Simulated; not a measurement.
Species: Rn2+. Configuration: [Hg] 6p4. Method: Dirac Kohn-Sham, PBE, spin-unpolarised, spherical densities, finite nucleus; open shells are shared between the two j in proportion to 2j + 1; Fermi nuclear charge, rms radius 5.6915 fm; computed with a radial shooting solver on a logarithmic mesh with Libxc functionals.

X-ray form factor f0, the Fourier transform of the density (f0(0) = 84):

sin(theta)/lambda (1/angstrom)  f0 (electrons)
0.05                                    82.996
0.1                                     80.272
0.15                                    76.500
0.2                                     72.356
0.25                                    68.278
0.3                                     64.452
0.4                                     57.624
0.5                                     51.724
0.6                                     46.628
0.8                                     38.523
1                                       32.379
1.25                                    26.328
1.5                                     21.703
2                                       16.161

The run behind this needed 0.17 s (wall time) on one thread (processor not recorded).
